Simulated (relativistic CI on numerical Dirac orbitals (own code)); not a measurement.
**Calculated levels, Fm I**

These numbers are calculated, not measured: Dirac-Coulomb-Breit CI, orbitals from a KLI potential per configuration, model QED (radiative potential, 1s self-energy scaled to tabulated hydrogen-like ionisation energies), valence Slater integrals scaled by 0.85, P86 correlation energy added to each configuration (own radial code, finite nucleus).

Configurations in the expansion (outside the closed core [Rn]): 5f12 7s2, 5f12 7s 7p, 5f12 7s 7d, 5f12 7s 6d, 5f13 7s, 5f12 7s 8s, 5f11 7s2 6d, 5f13 7p, 5f12 7s 8p, 5f12 6d 7p, 5f12 7s 9s, 5f11 7s2 7p, 5f12 7s 6f, 5f14, 5f12 7s 9p, 5f12 7s 8d, 5f13 6d, 5f12 7s 10s, 5f12 7s 7f, 5f12 7s 5g, 5f12 7s 10p, 5f11 7s2 8p, 5f13 7d, 5f11 7s2 9s, 5f11 7s2 6f, 5f11 7s2 9p, 5f11 7s2 8d, 5f11 7s2 10s, 5f11 7s 6d 8s, 5f11 7s2 5g, 5f11 7s2 10p. Double excitations out of closed p, d and f shells are left out; levels of such configurations are missing from the list, as are those of other unlisted configurations, and high levels can miss mixing partners.

The lowest level is 5f12 7s2 3H_6, with 96 % of that term; Hund's rules for 5f12 7s2 give 3H with J = 6, in agreement.

| No. | Configuration | Term | J | E (cm⁻¹) | % | Landé g |
| --- | --- | --- | --- | --- | --- | --- |
| 1 | 5f12 7s2 | 3H | 6 | 0.0 | 96 | 1.161 |
| 2 | 5f12 7s2 | 3F | 4 | 3295.3 | 60 | 1.141 |
| 3 | 5f11(4I°) 6d | 5G° | 6 | 11465.4 | 69 | 1.286 |
| 4 | 5f11(4I°) 6d | 5H° | 7 | 12522.4 | 69 | 1.243 |
| 5 | 5f12 7s2 | 1D | 2 | 12541.2 | 46 | 0.943 |
| 6 | 5f12(3H) 7s<4H> 7p | 5G° | 6 | 12861.2 | 63 | 1.268 |
| 7 | 5f12 7s2 | 3H | 5 | 13178.1 | 99 | 1.032 |
| 8 | 5f11(4I°) 6d | 3L° | 9 | 13350.9 | 47 | 1.125 |
| 9 | 5f12(3H) 7s<2H> 7p | 3I° | 6 | 14214.1 | 36 | 1.077 |
| 10 | 5f11(4I°) 6d | 5I° | 8 | 14325.3 | 47 | 1.182 |
| 11 | 5f12(3H) 7s<4H> 7p | 5I° | 7 | 14340.3 | 34 | 1.192 |
| 12 | 5f11(4I°) 6d | 5L° | 10 | 14595.9 | 89 | 1.188 |
| 13 | 5f12(3H) 7s<2H> 7p | 3G° | 5 | 14743.2 | 34 | 1.159 |
| 14 | 5f11(4I°) 7p | 5H | 7 | 14991.4 | 59 | 1.225 |
| 15 | 5f11(4I°) 7p | 3K | 8 | 15313.5 | 48 | 1.152 |
| 16 | 5f11(4I°) 6d | 5K° | 9 | 15914.1 | 69 | 1.184 |
| 17 | 5f12 7s 7p | 3G° | 4 | 16414.2 | 24 | 1.200 |
| 18 | 5f12 7s2 | 3H | 4 | 16633.0 | 36 | 1.012 |
| 19 | 5f11(4I°) 6d | 3K° | 8 | 16988.2 | 44 | 1.167 |
| 20 | 5f11(4I°) 6d | 3G° | 5 | 17037.1 | 30 | 1.171 |
| 21 | 5f12(3H) 7s<4H> 7p | 5I° | 8 | 17473.3 | 83 | 1.237 |
| 22 | 5f12 7s2 | 3F | 3 | 17564.3 | 99 | 1.082 |
| 23 | 5f12(3H) 7s<2H> 7p | 1G° | 4 | 17652.7 | 22 | 1.107 |
| 24 | 5f11(4I°) 6d | 3I° | 7 | 17749.2 | 46 | 1.149 |
| 25 | 5f11(4I°) 6d | 3H° | 6 | 17790.5 | 33 | 1.166 |
| 26 | 5f12 7s 7p | 3G° | 5 | 17891.8 | 20 | 1.199 |
| 27 | 5f12(1G) 7s<2G> 7p | 3F° | 3 | 17955.8 | 31 | 1.069 |
| 28 | 5f12(3H) 7s<4H> 7p | 5H° | 7 | 18387.6 | 60 | 1.233 |
| 29 | 5f12(3H) 7s<4H> 7p | 3H° | 6 | 18660.5 | 45 | 1.182 |
| 30 | 5f12(3H) 7s<2H> 7p | 3H° | 5 | 18849.2 | 27 | 1.116 |
| 31 | 5f12(3H) 7s<2H> 7p | 3G° | 4 | 18850.9 | 43 | 1.022 |
| 32 | 5f12(3H) 7s<4H> 6d | 5F | 5 | 19326.3 | 84 | 1.376 |
| 33 | 5f11(2G°) 6d | 3F° | 4 | 20262.7 | 26 | 1.203 |
| 34 | 5f12(3H) 7s<4H> 6d | 5K | 9 | 20740.6 | 96 | 1.219 |
| 35 | 5f12(3H) 7s<4H> 6d | 5F | 4 | 21087.2 | 41 | 1.266 |
| 36 | 5f12(3H) 7s<4H> 6d | 5G | 6 | 21153.3 | 87 | 1.316 |
| 37 | 5f12(1G) 7s<2G> 7p | 3G° | 5 | 21211.2 | 27 | 1.214 |
| 38 | 5f12(3H) 7s<4H> 6d | 5K | 8 | 21263.9 | 50 | 1.138 |
| 39 | 5f12(3F) 7s<4F> 7p | 5G° | 6 | 21369.1 | 59 | 1.261 |
| 40 | 5f12(1G) 7s<2G> 7p | 3F° | 3 | 21635.6 | 22 | 1.105 |
| 41 | 5f12(1G) 7s<2G> 7p | 3F° | 2 | 21747.3 | 41 | 0.875 |
| 42 | 5f11(2G°) 6d | 3G° | 5 | 21778.5 | 17 | 1.169 |
| 43 | 5f12(3F) 7s<2F> 7p | 3F° | 4 | 21780.4 | 34 | 1.193 |
| 44 | 5f12(3H) 7s<2H> 6d | 3K | 7 | 21797.1 | 47 | 1.016 |
| 45 | 5f11(4I°) 7p | 5K | 9 | 21812.3 | 89 | 1.210 |
| 46 | 5f11(4I°) 7p | 5I | 8 | 22072.9 | 48 | 1.205 |
| 47 | 5f11(4I°) 7p | 3H | 6 | 22131.0 | 62 | 1.152 |
| 48 | 5f12(3H) 7s<4H> 7p | 3G° | 5 | 22171.0 | 66 | 1.177 |
| 49 | 5f12(3H) 7s<4H> 7p | 3H° | 6 | 22273.4 | 37 | 1.157 |
| 50 | 5f11(4I°) 7p | 3I | 7 | 22280.1 | 42 | 1.189 |
| 51 | 5f11(2G°) 6d | 3F° | 3 | 22460.2 | 20 | 1.159 |
| 52 | 5f12(3H) 7s<4H> 6d | 5H | 7 | 22734.6 | 64 | 1.244 |
| 53 | 5f12(3H) 7s<4H> 6d | 5I | 8 | 22825.0 | 71 | 1.231 |
| 54 | 5f12(3H) 7s<4H> 7p | 3H° | 6 | 22852.8 | 18 | 1.101 |
| 55 | 5f12(3H) 7s<2H> 6d | 3G | 5 | 22908.6 | 40 | 1.213 |
| 56 | 5f12(3H) 7s<2H> 6d | 3F | 3 | 23119.5 | 45 | 1.078 |
| 57 | 5f12(3H) 7s<4H> 7p | 3I° | 7 | 23125.0 | 63 | 1.146 |
| 58 | 5f12(3H) 7s<2H> 6d | 3H | 6 | 23264.7 | 42 | 1.158 |
| 59 | 5f11(2H°) 6d | 3G° | 5 | 23359.5 | 33 | 1.133 |
| 60 | 5f12(3H) 7s<2H> 6d | 3I | 7 | 23466.6 | 49 | 1.150 |
| 61 | 5f12(3H) 7s<2H> 6d | 3H | 5 | 23814.7 | 37 | 1.012 |
| 62 | 5f11(2H°) 6d | 3F° | 4 | 24014.4 | 20 | 1.118 |
| 63 | 5f11(2G°) 7p | 3F | 4 | 24082.6 | 18 | 1.140 |
| 64 | 5f12(3H) 7s<2H> 6d | 3I | 6 | 24092.0 | 40 | 1.017 |
| 65 | 5f11(2G°) 6d | 3H° | 6 | 24263.0 | 34 | 1.134 |
| 66 | 5f11(2H°) 6d | 3I° | 7 | 24462.9 | 28 | 1.106 |
| 67 | 5f11(4F°) 7p | 3G | 5 | 24511.9 | 26 | 1.105 |
| 68 | 5f12(3H) 7s<2H> 6d | 3G | 4 | 24590.5 | 17 | 1.104 |
| 69 | 5f12(3F) 7s<4F> 7p | 3D° | 3 | 24963.6 | 35 | 1.170 |
| 70 | 5f12(3F) 7s<4F> 7p | 3F° | 4 | 24970.0 | 21 | 1.145 |

Energies count from the lowest computed level; ° marks odd parity. Percentages are summed over parent terms; the parents shown are those of the largest component, closed shells are left out there, and <> holds an intermediate term.

The mean weight of the leading LS term, summed over parents, in these 70 levels is 47 %, and that of the leading jj configuration (from the same eigenvectors) 72 %, so jj coupling describes them better and the LS labels are nominal.

For a near-neutral ion this model can misplace configurations by up to about 10,000 cm⁻¹ (more where the count of f electrons changes) and terms by 10 to 25 % of their spread. Rates follow the energies as ν³ (E1, M1) or ν⁵ (E2), so they and the lifetimes can be off by large factors. The fine structure of a lone outer electron comes out too small, for d and f at times inverted, and misplaced configurations move strength between like terms.

LS names give the leading component of a level, which can be under half, so a name can repeat, a term be missing and a line seem to break the LS rules.

Run time: the run behind this took 19 s of wall time on one thread of Intel Xeon Platinum 8259CL (Skylake/Cascade Lake). The host was shared, so the time is rough.
